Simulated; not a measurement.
Reaction (hydrogenolysis of the Si–N bond): `N[SiH](O)CCl` + H₂ → `O[SiH2]CCl` + NH₃

Calculated with an electronic-structure code (gas phase, PBE0-D4/def2-TZVP geometries, no zero-point term in ΔE). CCSD(T)/CBS is the MP2 limit (def2-TZVPP, def2-QZVPP) plus CCSD(T) − MP2 in def2-TZVPP, frozen cores. This one scheme is used for every species. DFT in def2-TZVPP. One conformer a species, not always the lowest.

CCSD(T)/CBS gives +51.4 kJ/mol.

(1) Another level gave +52.9 kJ/mol. Which?
A. r2SCAN/def2-TZVPP
B. HF/def2-TZVPP
C. PBE0/def2-TZVPP
D. PBE0-D4/def2-TZVPP

Largest T1 diagnostic among the species: 0.010.

## Answers

(1) A. r2SCAN 52.9, PBE0-D4 48.3, PBE0 43.0, HF/def2-TZVPP 35.7 kJ/mol.

The D4 term adds +9.7 kJ/mol with B3LYP and +5.3 kJ/mol with PBE0; it sums over pairs of atoms, weighted by their polarisabilities, and B3LYP, whose exchange is more repulsive, gets the larger term. In def2-TZVPP, CCSD(T) changes the Hartree–Fock value by +13.7 kJ/mol (the triples alone add +3.3 kJ/mol) and MP2 changes it by +20.1 kJ/mol.

B3LYP here is the variant with VWN-RPA as its local correlation; programs differ in this.

CCSD(T)/CBS has its own doubt, a few kJ/mol and more with outer-core shells, so smaller differences from it don't rank the levels.

Wall-clock times of runs on species here (2 to 11 atoms): PBE0-D4/def2-TZVPP single point (4 runs), 0.05 to 4 s each; CCSD(T)/def2-TZVPP single point (4 runs), 0.1 s to 3.4 min each. They ran on 2 to 4 threads of AMD EPYC 7R13 or Arm Neoverse V1 (where recorded). Some hosts were shared with other jobs. The program was a development build.
